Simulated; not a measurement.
**Abstraction of F: SiH3F + C2H3Si → SiH3 + C2H3FSi**

Species: SiH3F `F[SiH3]`, singlet; C2H3Si `C#C[SiH2]`, doublet; SiH3 (silyl radical) `[SiH3]`, doublet; C2H3FSi `C#C[SiH2]F`, singlet. A radical takes F: the energy is the difference in strength between two Si–F bonds in different surroundings.

Shapes, held fixed at every level: PBE0-D4/def2-TZVP. Programs: an electronic-structure code. The zero-point and thermal change to 298 K, harmonic and unscaled (PBE0-D4/def2-TZVP), is -1.0 kJ/mol.

| level | kind | ΔH(298 K) (kJ/mol) | less CCSD(T)/CBS estimate | core time (sum over the molecules) |
| --- | --- | --- | --- | --- |
| MP2/def2-SVP | perturbation theory | -24.8 | -19.4 | – |
| SPW92/def2-TZVPP | LDA | +2.1 | +7.5 | 8 s |
| PBE-D4/def2-TZVPP | GGA | +1.1 | +6.5 | 13 s |
| PBE0-D4/def2-TZVPP | global hybrid | -1.3 | +4.1 | 14 s |
| wB97M-V/def2-TZVPP | range-separated hybrid | -3.6 | +1.8 | 57 s |
| CCSD/def2-TZVPP | coupled cluster or CI | -6.2 | -0.8 | – |
| CCSD(T)/CBS estimate | coupled cluster or CI | -5.4 | 0.0 | 4.7 min |

The highest level, CCSD(T)/CBS estimate, gives ΔH(298 K) = -5.4 kJ/mol; the levels span -24.8 to +2.1. They disagree on the sign: 2 of 7 are positive. The column of differences is taken from that level and isn't an error. No measured value is set beside it here. Spin contamination: C2H3Si (⟨S²⟩ up to 0.85). Open shells run unrestricted. The CBS estimate extrapolates MP2 from def2-TZVPP and def2-QZVPP and adds CCSD(T) − MP2 in the triple-zeta set, cores frozen. Core time is wall time times threads, on shared x86 and Arm servers, and rough.

Timing: 28 of the runs behind this (inputs of 4 to 7 atoms) took 0.25 s to 4.4 min of wall time each (median 2.5 s), on 2 threads of AMD EPYC 7R13 (where recorded). Among them: CCSD(T)/def2-SVP single point (4 runs), 0.25 to 2.6 s each; PBE0-D4/def2-TZVP vibrational analysis (4 runs), 7.5 s to 4.4 min each. Each time covers all that its run computed. Some hosts were shared, and the program was a development build.
